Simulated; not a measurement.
The numbers below are computed, except where a source is named.
All-electron atom: F2+ in [He] 2p3 3p2 (not the ground configuration). Level of theory: scalar-relativistic Kohn-Sham, LDA (Slater exchange, Perdew-Wang correlation), spin-unpolarised, spherical densities, finite nucleus; Fermi nuclear charge, rms radius 2.8976 fm (a radial shooting solver on a logarithmic mesh with Libxc functionals).

X-ray form factor f0, the Fourier transform of the density (f0(0) = 7):

sin(theta)/lambda (1/angstrom)  f0 (electrons)
0.05                                     6.681
0.1                                      5.920
0.15                                     5.104
0.2                                      4.472
0.25                                     4.044
0.3                                      3.739
0.4                                      3.239
0.5                                      2.774
0.6                                      2.377
0.8                                      1.838
1                                        1.530
1.25                                     1.279
1.5                                      1.082
2                                        0.762

Timing: the calculation behind this needed 0.04 s on one thread (processor not recorded).
